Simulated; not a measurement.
Exchange energies: the exact (Fock) value of the Kohn-Sham orbitals and density-functional approximations, as 100 (|E| - |E exact|)/|E exact|, negative where the magnitude is too small. Species: Ag [Kr] 4d10 5s1; Sn3+ [Kr] 4d10 5s1; Re+ [Xe] 4f14 5d5 6s1. Calculated with a radial shooting solver on a logarithmic mesh with Libxc functionals: non-relativistic Kohn-Sham, exchange-only B88, spin-polarised, spherical densities, point nucleus. Every spin shell is full or empty, so the densities are truly spherical. Functionals are evaluated on that one density, not self-consistently.

functional             Ag      Sn3+       Re+
exact (hartree)  -143.821  -158.010  -309.795
LDA                 -4.92     -4.88     -3.82
B88                 +0.08     +0.01     +0.17
revPBE              -0.23     -0.30     -0.15
RPBE                -0.17     -0.24     -0.12
OPTX                +1.21     +1.23     +1.92
SOGGA               -2.28     -2.30     -1.75
EV93                -0.21     -0.29     -0.39
SCAN                +0.22     +0.16     +0.15
r2SCAN              -0.05     -0.11     -0.09
MVS                 +0.10     +0.07     +0.14

Timing: 3 timed runs behind this needed 0.35 to 0.48 s of wall time each, on one thread (processor not recorded).
